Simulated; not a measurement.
Total energies of Si2N4 from the program at PBE-D4/def2-TZVP, gas phase (1 Eh = 27.2114 eV = 2625.5 kJ/mol). The reference geometry is relaxed at r2SCAN-D4/def2-SVP.

```xyz
6

Si    0.262   -0.689   -1.724
Si    1.471    0.794    0.850
N     1.237    0.075   -0.624
N    -1.383   -0.599   -0.467
N    -1.089   -0.066    0.549
N    -0.499    0.485    1.416
```

```
                 state   geometry  energy (Eh)
      charge 0 singlet  reference   -797.55318
      charge 1 doublet  reference   -797.22307
free Si atom (triplet)          –   -289.22285
 free N atom (quartet)          –    -54.53214
```

Problem. Work out the vertical ionisation energy to the doublet.

Solution. E(charge 1 doublet) − E(charge 0 singlet) = -797.22307 − (-797.55318) = 0.33011 Eh = 8.98 eV. For comparison, −ε of the highest occupied level is 6.25 eV at this level, 2.73 eV less.

Problem. What is the binding energy per atom against free atoms?

Solution. Atoms: 2 × (-289.22285) + 4 × (-54.53214) = -796.57426 Eh. Binding: -796.57426 − (-797.55318) = 0.97892 Eh = 26.64 eV, or 4.44 eV for each of 6 atoms (no zero-point energy, no counterpoise term).

The structure comes from a short search, and lower isomers may exist.

Cost: of two timed runs behind this (PBE-D4/def2-TZVP single point; inputs of 6 atoms), the shorter needed 2.5 s of wall time and the longer 4.5 s, on 2 threads of Arm Neoverse V2. Launch command: `dft run in.yaml --threads 2 --pin off --events-out ev --progress --plain --max-ram 4352MiB`. The hosts were shared, and the program was a development build.
